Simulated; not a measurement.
A geometry optimisation was started from the structure below. Mo(O)2(OH), ligands placed rigidly round Mo1: T-shaped.

```xyz
5

Mo    -0.8829     0.0035    -0.0010
O     -0.8829     0.0035     1.6358
O     -0.8829     0.0035    -1.6382
O      0.8418     0.0035    -0.0010
H      1.8069    -0.0142     0.0045
```
Charge 0, spin multiplicity 2.

The numbers are results of PBE/def2-TZVP with def2 ECPs, unrestricted, not measurements.

After 26 energy evaluations the energy has fallen by 111.7 kcal/mol and the intended bonds are there, in a shape that is pyramidal, angles summing to 346°. The end point (C1): minimum.

Final geometry:
```xyz
5

Mo    -0.5455     0.3311    -0.0483
O     -1.2461    -0.2356     1.3957
O     -1.4967    -0.0674    -1.4018
O      1.3227     0.1758    -0.2835
H      1.9656    -0.2040     0.3381
```

At the end point <S²> = 0.75. Spin–orbit coupling is left out, which matters for heavy atoms. The multiplicity was held at 2; other spin states were not compared, and one may lie lower. Bonds are judged by distance (1.2 times the sum of covalent radii, 1.32 for bridging hydrogen, 1.5 where pieces are held stiffly; atoms across a flat four-ring of two O, N, S or halogen bridges, and doubly bridged s-block atoms, are not joined).
